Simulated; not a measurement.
The numbers below are computed, except where a source is named.
Charge is removed step by step from the 5s1/2 level of neutral plutonium, starting from [Rn] 5f6 7s2. Level of theory: Dirac Kohn-Sham, PBE, spin-unpolarised, spherical densities, finite nucleus; open shells fill j = l - 1/2 first; Fermi nuclear charge, rms radius 5.8948 fm (a radial shooting solver on a logarithmic mesh with Libxc functionals).

| removed (e) | E - E(0) (eV) | eigenvalue (eV) | E minus straight line (eV) |
|---|---|---|---|
| 0 | 0.000 | -334.29 | 0.000 |
| 0.1 | 33.507 | -335.87 | -0.773 |
| 0.2 | 67.175 | -337.50 | -1.386 |
| 0.3 | 101.01 | -339.17 | -1.834 |
| 0.4 | 135.01 | -340.89 | -2.111 |
| 0.5 | 169.19 | -342.65 | -2.214 |
| 0.6 | 203.54 | -344.45 | -2.140 |
| 0.7 | 238.08 | -346.28 | -1.885 |
| 0.8 | 272.80 | -348.14 | -1.445 |
| 0.9 | 307.71 | -350.02 | -0.817 |
| 1 | 342.81 | -351.94 | 0.000 |

Removing the whole electron costs 342.81 eV by Delta-SCF, against 334.29 eV from minus the eigenvalue at the starting occupation. Slater's transition state (half an electron removed) gives 342.65 eV. Integrating minus the eigenvalue over the occupation (Janak's theorem) gives 342.81 eV. The mean slope of the eigenvalue, de/dn, is 17.6 eV per electron.

Run times: 11 timed runs behind this took 0.25 to 0.27 s of wall time each (median 0.27 s), on one thread (processor not recorded).
